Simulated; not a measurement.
Results of a calculation; reference values are marked as such.
The polonium ion Po83+, 1 electrons, occupied as 1s1. Code: a radial shooting solver on a logarithmic mesh with Libxc functionals. Model: scalar-relativistic Kohn-Sham, PBE, spin-polarised, spherical densities, finite nucleus; open shells are filled with parallel spins first (spin-orbit coupling, left out, can overturn this in heavy ions); Fermi nuclear charge, rms radius 5.5628 fm. Some entries of the table are withheld. Estimate them.

| orbital | occ. | eigenvalue (eV) | <r^2> (bohr^2) | <r> (bohr) |
|---|---|---|---|---|
| 1s up | 1 | -106556.3 | (1) | 0.01538 |
| 2s up | 0 | -27168.30 | (2) | 0.06187 |
| 2p up | 0 | -24947.10 | (3) | 0.05545 |

Answer. 
(1) 1s up <r^2> (bohr^2): 0.0003282
(2) 2s up <r^2> (bohr^2): 0.004528
(3) 2p up <r^2> (bohr^2): 0.003734

The run behind this took 0.04 s (wall time) on one thread (processor not recorded).
